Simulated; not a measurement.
# Ligand exchange: SnH2(CH3)Cl + C2H3F3 → SnH2(CH3)F + C2H3ClF2

Species: SnH2(CH3)Cl, singlet; C2H3F3 (1,1,2-trifluoroethane) `FCC(F)F`, singlet; SnH2(CH3)F, singlet; C2H3ClF2 `FCC(F)Cl`, singlet. The partners trade Cl for F: Sn–Cl and C–F bonds give way to Sn–F and C–Cl.

Shapes, held fixed at every level: PBE0-D4/def2-TZVP. Flexible molecules stand in one conformer, not always the lowest. Programs: an electronic-structure code. The zero-point and thermal change to 298 K, harmonic and unscaled (PBE0-D4/def2-TZVP), is -2.6 kJ/mol.

| level | kind | ΔH(298 K) (kJ/mol) | less CCSD(T)/def2-TZVPP | core time (sum over the molecules) |
| --- | --- | --- | --- | --- |
| HF/def2-SVP | Hartree–Fock | +84.8 | +41.5 | – |
| SPW92/def2-TZVPP | LDA | +41.5 | -1.8 | 8.8 s |
| PBE-D4/def2-TZVPP | GGA | +35.7 | -7.6 | 17 s |
| r2SCAN0-D4/def2-TZVPP | global hybrid | +48.0 | +4.7 | 33 s |
| wB97M-V/def2-TZVPP | range-separated hybrid | +42.8 | -0.5 | 75 s |
| CCSD(T)/def2-SVP | coupled cluster or CI | +56.6 | +13.3 | 28 s |
| CCSD/def2-TZVPP | coupled cluster or CI | +46.8 | +3.5 | – |
| CCSD(T)/def2-TZVPP | coupled cluster or CI | +43.3 | 0.0 | 9.1 min |

The highest level, CCSD(T)/def2-TZVPP, gives ΔH(298 K) = +43.3 kJ/mol; the levels span +35.7 to +84.8. The column of differences is taken from that level and isn't an error. No measured value is set beside it here. For atoms past krypton def2 sets carry core potentials with scalar relativity. Correlated rows may include outer-core shells of Sn, which these sets cover unevenly. Core time is wall time times threads, on shared x86 and Arm servers, and rough.

Time and hardware: 28 timed runs behind this (inputs of 8 atoms) took 0.7 s to 2.5 min of wall time each (median 4.4 s), on 2 threads (processor not recorded). Among them: PBE-D4/def2-TZVPP single point (4 runs), 1.4 to 3 s each; r2SCAN0-D4/def2-TZVPP single point (4 runs), 2.4 to 6.5 s each; wB97M-V/def2-TZVPP single point (4 runs), 4.8 to 13 s each; PBE0-D4/def2-TZVP vibrational analysis (4 runs), 59 s to 2.2 min each. This isn't a like-for-like benchmark. The program was a development build.
